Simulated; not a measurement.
Reaction (ligand exchange at the Se–Si bond): `[CH3][AlH][SiH2][SeH]` + PH₃ → `P[SeH]` + `[CH3][AlH][SiH3]`

Isolated molecules relaxed with PBE0-D4/def2-TZVP; ΔE leaves out vibrations. CCSD(T)/CBS is the MP2 limit (def2-TZVPP, def2-QZVPP) plus CCSD(T) − MP2 in def2-TZVPP, frozen cores. This one scheme is used for every species. DFT in def2-TZVPP. B3LYP here is the variant with VWN-RPA as its local correlation; programs differ in this. HSE06 is defined as in plane-wave codes. For Se outer-core shells are correlated without core-valence functions, which leaves a few kJ/mol of doubt a bond. Scalar relativity is left out up to krypton. One conformer a species, not always the lowest.

| level | ΔE (kJ/mol) | difference from CCSD(T)/CBS |
| --- | --- | --- |
| LDA (SPW92) | 44.2 | -4.8 |
| PBE-D4 | 42.9 | -6.1 |
| revPBE-D4 | 41.3 | -7.7 |
| BLYP-D4 | 40.5 | -8.5 |
| r2SCAN-D4 | 46.0 | -3.0 |
| PBE0-D4 | 45.9 | -3.1 |
| B3LYP-D4 | 43.6 | -5.4 |
| r2SCANh-D4 | 46.8 | -2.2 |
| r2SCAN0-D4 | 47.8 | -1.2 |
| HSE06-D4 | 45.9 | -3.1 |
| CAM-B3LYP-D4 | 45.6 | -3.4 |
| ωB97X-V | 46.5 | -2.5 |
| ωB97M-V | 46.9 | -2.1 |
| B2PLYP | 44.9 | -4.1 |
| PBE-QIDH | 48.9 | -0.1 |
| PBE | 41.2 | -7.8 |
| revPBE | 40.1 | -8.9 |
| r2SCAN | 45.5 | -3.5 |
| PBE0 | 44.3 | -4.7 |
| B3LYP | 41.0 | -8.0 |
| r2SCANh | 46.2 | -2.8 |
| r2SCAN0 | 47.1 | -1.9 |
| HSE06 | 44.2 | -4.8 |
| BHLYP | 44.2 | -4.8 |
| CAM-B3LYP | 43.7 | -5.3 |
| LC-ωPBE | 47.5 | -1.5 |
| RPA@PBE/def2-TZVPP | 46.1 | -2.9 |
| HF/def2-SVP | 50.8 | 1.8 |
| MP2/def2-SVP | 54.9 | 5.9 |
| CCSD(T)/def2-SVP | 51.8 | 2.8 |
| HF/def2-TZVPP | 46.4 | -2.6 |
| MP2/def2-TZVPP | 51.2 | 2.2 |
| SCS-MP2/def2-TZVPP | 48.5 | -0.5 |
| CCSD/def2-TZVPP | 49.1 | 0.1 |
| CCSD(T)/def2-TZVPP | 49.1 | 0.1 |
| HF/def2-QZVPP | 45.7 | -3.3 |
| SCS-MP2/def2-QZVPP | 48.4 | -0.6 |
| HF/CBS(def2) | 45.6 | -3.4 |
| MP2/CBS(def2) | 51.2 | 2.2 |
| CCSD/CBS(def2) | 49.1 | 0.1 |
| CCSD(T)/CBS | 49.0 | 0 |

Largest T1 diagnostic among the species: 0.013.

From PBE to PBE0 (25 % exact exchange), in def2-TZVPP and without D4, ΔE moves by +3.1 kJ/mol. Leaving LDA and LC-ωPBE aside and taking each functional with its dispersion term where it has one, the values spread over 8.4 kJ/mol, from BLYP-D4 to PBE-QIDH.

CCSD(T)/CBS has its own doubt, a few kJ/mol and more with outer-core shells, so smaller differences from it don't rank the levels.

Wall-clock times of runs on species here (4 to 11 atoms): CCSD(T)/def2-SVP single point (4 runs), 0.2 to 6 s each on 2 to 4 threads; PBE0-D4/def2-TZVPP single point (4 runs), 0.65 to 3.8 s each on 2 to 4 threads; B3LYP-D4/def2-TZVPP single point (4 runs), 0.85 to 6 s each on 2 to 4 threads; wB97X-V/def2-TZVPP single point (4 runs), 2 to 10 s each on 2 to 4 threads; CCSD(T)/def2-QZVPP single point, 10 s on 2 threads; PBE0-D4/def2-TZVP vibrational analysis (4 runs), 8.5 s to 2.5 min each on 2 to 4 threads. They ran on Arm Neoverse V1 or Intel Xeon Platinum 8259CL (where recorded). Some hosts were shared, so the times are rough. The program was a development build.
